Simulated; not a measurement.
Molecule: RbF, charge 0, multiplicity 1. SMILES: [Rb][F]
Geometry: optimised at B3LYP-D3(BJ)/def2-TZVP.

Wanted: vertical triplet-singlet gap, E(triplet) - E(singlet), in eV. Conventions: UHF or UKS for open shells; def2 sets with scalar-relativistic core potentials past Kr; spin-orbit terms left out; each state is the SCF solution reached for its charge and spin; STO-3G and 3-21G all-electron and non-relativistic. Ab initio and DFT rows: single points at B3LYP-D3(BJ) geometries. Levels can end on unlike triplets.

```csv
species,coefficient,"E at B3LYP/STO-3G, Eh","E at wB97M-V/def2-TZVPD, Eh"
"charge 0, triplet",+1,-3007.28511,-123.74940
"charge 0, singlet",-1,-3007.39850,-123.94918
```

 1 Eh = 27.2114 eV.

Compute it at each level from the table.


- B3LYP/STO-3G: the sum of coefficient times E is 0.11339 Eh, or 3.085 eV. Result: 3.09 eV.
- wB97M-V/def2-TZVPD: the sum of coefficient times E is 0.19978 Eh, or 5.436 eV. Result: 5.44 eV.
